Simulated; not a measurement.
Results of a calculation; reference values are marked as such.
Dipole-allowed excitations along the series with 80 electrons in [Hg]. Level of theory: scalar-relativistic Kohn-Sham, LDA (Slater exchange, VWN5 correlation), spin-unpolarised, spherical densities, finite nucleus; Fermi nuclear charge, rms radius of each element as measured or else 0.836 A^(1/3) + 0.57 fm (a radial shooting solver on a logarithmic mesh with Libxc functionals). Time-dependent linear response with the Hartree and adiabatic LDA kernel, continuum included through the Sternheimer equations, no spin-orbit coupling, so fine structure and intercombination lines are absent. Lines are the poles of the dipole polarisability below minus the highest occupied eigenvalue, found on a grid refined at the orbital gaps; the lowest seven at most are given, and weak or close lines can be missed. The first line takes the name of the lowest orbital gap if no other gap lies below it; otherwise a line is named after a gap within 0.6 % of it, if that gap stands alone.

| species | -e(HOMO) (eV) | lowest orbital gap (eV) | first line (eV) | f | strongest line (eV) | its f | static alpha (bohr^3) |
|---|---|---|---|---|---|---|---|
| Fm20+ | 426.64 | 6s-6p 60.533 | 65.097 (6s-6p) | 2.02 | 181.92 (unassigned) | 8.70 | 0.6637 |
| Md21+ | 458.97 | 6s-6p 64.579 | 69.267 (6s-6p) | 2.04 | 189.11 (unassigned) | 9.51 | 0.5999 |
| No22+ | 492.40 | 6s-6p 68.818 | 73.627 (6s-6p) | 2.05 | 196.14 (unassigned) | 9.89 | 0.5437 |

Time and hardware: 3 timed runs behind this took 10 to 16 s of wall time each, on one thread (processor not recorded).
